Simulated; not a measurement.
The gradient vanishes at this geometry of [WH5]+.

```xyz
6

W      0.0000     0.0000     0.0000
H      1.7400     0.0000     0.0000
H      0.5376     1.6549     0.0000
H     -1.4077     1.0229     0.0000
H     -1.4077    -1.0229     0.0000
H      0.5376    -1.6549     0.0000
```
Charge +1, spin multiplicity 1.

Question: Minimum or saddle, according to Hartree-Fock/def2-TZVP with def2 ECPs, restricted?

Answer: Saddle of order 3, 2195i, 2195i, 2125i cm⁻¹. Modes (cm⁻¹): 2195i, 2195i, 2125i, 564, 564, 936 (the lowest ones). The lowest imaginary mode moves mainly H4, H5, H6, H3. Stepping along it and relaxing lowers the energy by 120.5 kcal/mol: the bonds are kept, in a shape that is five-coordinate with largest angles of 120° and 120° (that point against this one: H–W 1.64/1.66/1.69 against 1.74 Å; sorted bond angles differing by up to 39°), and the point group is then C2v (minimum). Spin–orbit coupling is left out, which matters for heavy atoms.
